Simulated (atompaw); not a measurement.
# Cutoff test, Lr (Z = 103), PAW (atompaw)

```
Element                 : Lr
Generator               : atompaw 4.2.0.5
Type                    : PAW
Functional              : LDA (PW92)
Relativity              : scalar-relativistic
Frozen core             : [Xe] 4f14 5d10 5f14
Valence charge          : 11
Reference configuration : 6s2 6p6 6d1 7s2 7p0
Partial waves           : 6s (bound): rc 2.10 bohr; 7s (bound): rc 2.10 bohr; 6p (bound): rc 2.05 bohr; 7p (bound, empty): rc 2.45 bohr; 6d (bound): rc 2.45 bohr; 6d channel at 0.5 Ry: rc 2.45 bohr
Local potential         : bessel scheme, radius 1.90 bohr
Core correction         : smooth core density matched at 1.08 bohr
Augmentation charge     : sinc compensation charge, radius 2.40 bohr; PAW radius 2.45 bohr; waves and projectors: custom polynom gramschmidtortho
```

The pseudo-atom Hamiltonian at the reference potential is diagonalised in spherical Bessel functions j_l(qr) that vanish at 20 bohr, with q² up to the cutoff. All-electron valence levels (Ry): 6s -5.2354, 7s -0.3948, 6p -2.2019, 7p -0.0857, 6d -0.1082.

How do the lowest levels (Ry) of each channel move with the cutoff, and are there ghosts?

```csv
cutoff (Ry),s #1,s #2,p #1,p #2,p #3,d #1,d #2,f #1,Σ f·Δε (mRy)
8,-5.1828,-0.3856,-1.8922,-0.0808,0.0481,0.0020,0.0780,0.0971,2091.8
10,-5.2236,-0.3927,-2.0998,-0.0848,0.0470,-0.0896,0.0561,0.0971,659.0
15,-5.2340,-0.3945,-2.1995,-0.0855,0.0468,-0.1077,0.0544,0.0971,18.3
18,-5.2343,-0.3946,-2.2010,-0.0856,0.0467,-0.1078,0.0543,0.0971,8.5
21,-5.2349,-0.3947,-2.2010,-0.0856,0.0467,-0.1080,0.0543,0.0971,6.8
25,-5.2352,-0.3948,-2.2014,-0.0856,0.0467,-0.1081,0.0543,0.0971,3.6
35,-5.2353,-0.3948,-2.2019,-0.0856,0.0467,-0.1082,0.0543,0.0971,0.4
40,-5.2353,-0.3948,-2.2019,-0.0856,0.0467,-0.1082,0.0543,0.0971,0.3
400,-5.2354,-0.3948,-2.2019,-0.0856,0.0467,-0.1082,0.0543,0.0971,0.0
```

Result: no extra level below or beside the all-electron valence levels (s, p, d, f tested); 10 mRy is reached at 18 Ry and 1 mRy at 30 Ry.

Timing: the atompaw run behind this took 7.8 s of wall time on one thread (processor not recorded).
